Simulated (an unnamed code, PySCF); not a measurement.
C$_{3}$H$_{4}$N$_{2}$, charge -1, doublet (typed; the unrestricted solution is spin-contaminated), at a GFN2-xTB geometry (a state made from the parent by changing its charge; the spin is typed, not shown lowest) (in this run its highest filled SCF level lies above zero, so its values depend strongly on the basis, on diffuse functions most of all). Base run: MP2/def2-SVP run with PySCF.

PySCF was given this input:
```python
from pyscf import gto, scf, mp

mol = gto.Mole()
mol.atom = '''
    C    -0.846529   -0.798202   -0.090337
    C    -0.986760    0.568105   -0.200464
    N     0.303536    1.169444    0.001930
    C     1.103969   -0.001172    0.311923
    N     0.415534   -1.168837    0.176152
    H    -1.639687   -1.535360   -0.171015
    H    -1.832652    1.171215   -0.499590
    H     0.640619    1.709458   -0.825414
    H     2.174155    0.038049    0.122718
'''
mol.basis = 'def2-svp'
mol.charge = -1
mol.spin = 1
mol.verbose = 4
mol.build()

mf = scf.UHF(mol)
mf.kernel()

pt = mp.MP2(mf)
pt.kernel()
print('E(MP2) = %.10f' % pt.e_tot)
```

The same geometry, method and basis name were run in the unnamed code and PySCF, at each program's defaults and at the settings that a row names. The base is PySCF at its defaults. Differences at the defaults can come from grids, fitting, cores and function types together.

```json
[
 {"code and settings": "PySCF, defaults (exact integrals, spherical functions, all electrons correlated)", "ΔE vs base (mEh)": "0.000", "basis functions": "90", "E (Eh)": "-225.26576", "SCF cycles": "20"},
 {"code and settings": "unnamed code, defaults (factorised integrals, spherical functions, frozen core)", "ΔE vs base (mEh)": "14.038", "basis functions": "90", "E (Eh)": "-225.25172", "SCF cycles": "-"},
 {"code and settings": "PySCF, frozen core", "ΔE vs base (mEh)": "14.033", "basis functions": "90", "E (Eh)": "-225.25173", "SCF cycles": "20"},
 {"code and settings": "unnamed code, high accuracy, frozen core", "ΔE vs base (mEh)": "14.033", "basis functions": "90", "E (Eh)": "-225.25173", "SCF cycles": "-"}
]
```

Open shells are given as the SCF converged; they aren't shown to be the lowest states, and a large step between rows can be another state.
